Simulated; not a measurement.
Reactions of CH$_{4}$FNOSi, SMILES `N[Si]1(F)CO1`.

Program: an electronic-structure code. Geometries: PBE0-D4/def2-TZVP. ΔE: electronic, gas phase. CCSD(T)/CBS is the MP2 limit (def2-TZVPP, def2-QZVPP) plus CCSD(T) − MP2 in def2-TZVPP, frozen cores. This one scheme is used for every species. Functionals use def2-TZVPP. def2 core potentials past Kr. For I outer-core shells are correlated without core-valence functions, which leaves a few kJ/mol of doubt a bond. One conformer a species, not always the lowest.

```tsv
reaction	r2SCAN-D4 (eV)	MP2/CBS(def2) (eV)	CCSD/CBS(def2) (eV)
`N[Si]1(F)CO1` → `FC1N[SiH2]O1`	1.65	1.78	1.68
`N[Si]1(F)CO1` → `F[SiH]1NCO1`	-0.21	-0.26	-0.30
`N[Si]1(F)CO1` + `NC(=O)[SiH2]Cl` → `N[Si]1(Cl)CO1` + `NC(=O)[SiH2]F`	0.11	0.09	0.11
`N[Si]1(F)CO1` + CH₃OH → `CO[Si]1(F)CO1` + NH₃	-0.35	-0.34	-0.34
`N[Si]1(F)CO1` + HI → `N[Si]1(I)CO1` + H–F	0.64	0.42	0.60
`N[Si]1(F)CO1` + HCl → `F[Si]1(Cl)CO1` + NH₃	-0.23	-0.22	-0.17
`N[Si]1(F)CO1` + `[AlH3]` → `N[Si]1([AlH2])CO1` + H–F	1.47	1.48	1.50
`N[Si]1(F)CO1` → `NC(=O)[SiH2]F`	0.63	0.84	0.78
`N[Si]1(F)CO1` + H₂O → `O[Si]1(F)CO1` + NH₃	-0.38	-0.33	-0.34
`N[Si]1(F)CO1` → `N=C(F)O[SiH3]`	2.12	2.45	2.29
```

Question: Give the CCSD(T)/CBS values in the same order. (Best estimate.)

Answer: the program gave: 1.68, -0.28, 0.10, -0.35, 0.54, -0.19, 1.44, 0.75, -0.34, 2.27 eV.

Largest T1 diagnostic: 0.015, for `NC(=O)[SiH2]F`.

Wall times of runs on species here (2 to 11 atoms): PBE0-D4/def2-TZVPP single point (19 runs), 0.15 to 8 s each; PBE0-D4/def2-TZVP vibrational analysis (15 runs), 0.8 s to 4.9 min each. They ran on 2 to 4 threads of various AMD EPYC, Arm Neoverse and Intel Xeon processors (where recorded). Some hosts were shared with other jobs. The program was a development build.
